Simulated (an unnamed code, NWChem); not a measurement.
Ligand exchange: AsH(CH3)2 + SiH3(InH2) → As(CH3)2(SiH3) + InH3

Species: AsH(CH3)2, singlet; SiH3(InH2), singlet; As(CH3)2(SiH3), singlet; InH3 `[InH3]`, singlet. The partners trade H for SiH3: As–H and In–SiH3 bonds give way to As–SiH3 and In–H.

Shapes, held fixed at every level: PBE0-D4/def2-TZVP. Programs: the unnamed code. Electronic energies: no zero-point or thermal term.

Problem. Estimate ΔE of this reaction.

Solution. The highest level, CCSD(T)/def2-TZVPP, gives ΔE = +4.6 kJ/mol; the levels span +2.4 to +9.9. The column of differences is taken from that level and isn't an error. No measured value is set beside it here. For atoms past krypton def2 sets carry core potentials with scalar relativity. Relativity is left out for As. Outer-core shells of As, In are correlated in most correlated rows, in sets that cover them unevenly.

| level | kind | ΔE (kJ/mol) | less CCSD(T)/def2-TZVPP |
| --- | --- | --- | --- |
| SPW92/def2-TZVPP | LDA | +5.2 | +0.6 |
| r2SCAN-D4/def2-TZVPP | meta-GGA | +3.7 | -0.9 |
| PBE0-D4/def2-TZVPP | global hybrid | +4.1 | -0.5 |
| wB97M-V/def2-TZVPP | range-separated hybrid | +2.4 | -2.2 |
| B2PLYP/def2-TZVPP | double hybrid | +7.4 | +2.8 |
| MP2/def2-SVP | perturbation theory | +3.8 | -0.8 |
| CCSD(T)/def2-SVP | coupled cluster or CI | +9.9 | +5.3 |
| CCSD(T)/def2-TZVPP | coupled cluster or CI | +4.6 | 0.0 |

Run times: 32 timed runs behind this (inputs of 4 to 13 atoms) took 0.6 s to 3.5 min of wall time each (median 4.6 s), on 1 to 4 threads of Intel Xeon at 2.3 GHz (where recorded). Some hosts were shared with other jobs. The unnamed code was a development build.
